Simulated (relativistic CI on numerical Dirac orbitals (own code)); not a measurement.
**Calculated levels, Fm23+**

Calculated at this level of theory: Dirac-Coulomb-Breit CI, KLI orbitals optimised for each configuration, model QED (radiative potential, 1s self-energy scaled to tabulated hydrogen-like ionisation energies), unscaled Slater integrals (own radial code, finite nucleus).

CI space (outside the closed core [Kr] 4d10): 4f14 5s2 5p6 5d9, 4f14 5s2 5p6 5d8 5f, 4f14 5s2 5p5 5d10, 4f14 5s2 5p6 5d8 6s, 4f14 5s2 5p6 5d8 5g, 4f14 5s 5p6 5d10, 4f14 5s2 5p5 5d9 5f, 4f14 5s2 5p6 5d8 6p, 4f14 5s2 5p6 5d7 5f 6s, 4f14 5s2 5p6 5d7 6s 6p, 4f14 5s2 5p6 5d8 6d, 4f14 5s2 5p5 5d9 5g, 4f14 5s 5p6 5d9 5f, 4f14 5s2 5p5 5d9 6s, 4f14 5s2 5p6 5d8 7s, 4f14 5s2 5p6 5d7 5f 5g, 4f14 5s2 5p6 5d8 6f, 4f14 5s2 5p6 5d8 7p, 4f14 5s2 5p6 5d8 7f, 4f14 5s2 5p5 5d9 6d, 4f14 5s2 5p6 5d8 8p, 4f13 5s2 5p6 5d10, 4f14 5s 5p6 5d8 6s 6p, 4f14 5s2 5p6 5d7 6s2, 4f14 5s2 5p6 5d6 5f 6s2, 4f14 5s2 5p6 5d6 5g 6s2, 4f14 5s2 5p5 5d7 5f 6s2, 4f14 5p6 5d10 6s, 4f14 5p5 5d10 5f 6s. Double excitations out of closed p, d and f shells are left out; levels of such configurations are missing from the list, as are those of other unlisted configurations, and high levels can miss mixing partners.

The lowest level is 4f14 5s2 5p6 5d9 2D_5/2, with 100 % of that term; Hund's rules for 4f14 5s2 5p6 5d9 give 2D with J = 5/2, in agreement.

```
No.      Configuration  Term     J  E (cm⁻¹)    %  Landé g        jj configuration (%)
  1   4f14 5s2 5p6 5d9    2D   5/2         0  100    1.198               5d5/2^5 (100)
  2   4f14 5s2 5p6 5d9    2D   3/2    138805  100    0.797       5d3/2^3 5d5/2^6 (100)
  3  4f14 5s2 5p5 5d10   2P°   3/2   1126200   64    1.376                5p3/2^3 (64)
  4         5d8(3F) 6s    4F   9/2   1147058   88    1.305             5d5/2^4 6s (99)
  5         5d8(3F) 5f   4F°   5/2   1152543   28    1.159          5d5/2^4 5f5/2 (98)
  6         5d8(3F) 5f   4F°   7/2   1159142   48    1.201          5d5/2^4 5f5/2 (87)
  7         5d8(3F) 6s    2F   7/2   1161533   58    1.131             5d5/2^4 6s (99)
  8         5d8(3F) 5f   4D°   3/2   1165996   26    1.318          5d5/2^4 5f5/2 (72)
  9         5d8(1D) 6s    2D   5/2   1169644   47    1.357            5d5/2^4 6s (100)
 10         5d8(3F) 5f   4F°   9/2   1175039   35    1.181          5d5/2^4 5f5/2 (78)
 11         5d8(3F) 5f   2I°  13/2   1175602   39    1.080          5d5/2^4 5f5/2 (98)
 12         5d8(1D) 5f   2F°   5/2   1175806   38    1.127          5d5/2^4 5f5/2 (85)
 13         5d8(1D) 6s    2D   3/2   1176335   51    0.988             5d5/2^4 6s (99)
 14         5d8(3F) 5f   4H°  11/2   1183375   42    1.126          5d5/2^4 5f5/2 (89)
 15         5d8(3F) 5f   4D°   7/2   1191332   29    1.158          5d5/2^4 5f5/2 (73)
 16         5d8(3F) 5f   4I°  15/2   1192686   85    1.179          5d5/2^4 5f7/2 (99)
 17         5d8(1G) 5f   2P°   1/2   1193602   45    1.263          5d5/2^4 5f7/2 (98)
 18         5d8(1D) 5f   2D°   3/2   1194668   48    0.955          5d5/2^4 5f5/2 (88)
 19         5d8(3F) 5f   2G°   9/2   1198303   49    1.104          5d5/2^4 5f7/2 (76)
 20         5d8(3F) 5f   4H°  13/2   1202106   68    1.177          5d5/2^4 5f7/2 (98)
 21         5d8(1D) 5f   2H°   9/2   1206312   29    1.044          5d5/2^4 5f5/2 (90)
 22         5d8(1D) 5f   2P°   1/2   1209953   50    0.447          5d5/2^4 5f5/2 (98)
 23         5d8(1S) 6s    2S   1/2   1213846   47    2.094             5d5/2^4 6s (98)
 24         5d8(3F) 5f   2F°   7/2   1213991   42    1.060          5d5/2^4 5f7/2 (74)
 25         5d8(3F) 5f   2H°  11/2   1216996   46    1.145          5d5/2^4 5f7/2 (89)
 26         5d8(1S) 5f   2F°   5/2   1231207   32    1.107          5d5/2^4 5f7/2 (60)
 27         5d8(1D) 5f   2G°   9/2   1233470   43    1.134          5d5/2^4 5f7/2 (92)
 28         5d8(3F) 5f   4G°  11/2   1243433   48    1.159          5d5/2^4 5f7/2 (97)
 29         5d8(1D) 5f   2P°   3/2   1245511   25    1.340          5d5/2^4 5f7/2 (50)
 30         5d8(3P) 5f   2D°   3/2   1252110   32    1.194          5d5/2^4 5f7/2 (91)
 31         5d8(1S) 5f   2F°   5/2   1254742   37    0.934          5d5/2^4 5f5/2 (61)
 32         5d8(3F) 5f   4G°   7/2   1260454   37    1.055          5d5/2^4 5f7/2 (47)
 33         5d8(3F) 5f   4F°   5/2   1264233   29    1.091          5d5/2^4 5f7/2 (51)
 34         5d8(1S) 5f   2F°   7/2   1279090   42    1.160          5d5/2^4 5f7/2 (95)
 35         5d8(3P) 5f   4F°   3/2   1281746   78    0.519  5d3/2^3 5d5/2^5 5f5/2 (94)
 36         5d8(3F) 6s    4F   7/2   1284479   71    1.205     5d3/2^3 5d5/2^5 6s (99)
 37         5d8(3F) 6s    4F   5/2   1286382   72    1.022     5d3/2^3 5d5/2^5 6s (99)
 38         5d8(3F) 5f   4D°   1/2   1293722   47    1.096  5d3/2^3 5d5/2^5 5f5/2 (94)
 39         5d8(3P) 5f   4F°   5/2   1297449   39    0.915  5d3/2^3 5d5/2^5 5f5/2 (87)
 40         5d8(3P) 6s    4P   3/2   1304511   67    1.375     5d3/2^3 5d5/2^5 6s (99)
 41         5d8(3P) 6s    4P   5/2   1306106   43    1.248    5d3/2^3 5d5/2^5 6s (100)
 42         5d8(3F) 5f   4D°   3/2   1306232   41    1.114  5d3/2^3 5d5/2^5 5f5/2 (90)
 43         5d8(3F) 5f   4I°  11/2   1307844   62    0.975  5d3/2^3 5d5/2^5 5f5/2 (96)
 44         5d8(3F) 5f   4H°   9/2   1308835   41    1.041  5d3/2^3 5d5/2^5 5f5/2 (89)
 45         5d8(3F) 5f   4H°   7/2   1312451   30    0.947  5d3/2^3 5d5/2^5 5f5/2 (91)
```

Energies count from the lowest computed level; ° marks odd parity. Percentages are summed over parent terms; the parents shown are those of the largest component, closed shells are left out there. Filled j subshells are mostly left out of the jj labels.

The mean weight of the leading LS term, summed over parents, in these 45 levels is 49 %, and that of the leading jj configuration (from the same eigenvectors) 87 %, so jj coupling describes them better and the LS labels are nominal.

At this charge energies of transitions that change n are usually good to better than 1 %, and those within a shell (Δn = 0) to a few per cent.

LS names give the leading component of a level, which can be under half, so a name can repeat, a term be missing and a line seem to break the LS rules.

Run time: the run behind this took 10 s (wall time) on one thread of Arm Neoverse V2. The host was shared with other jobs.
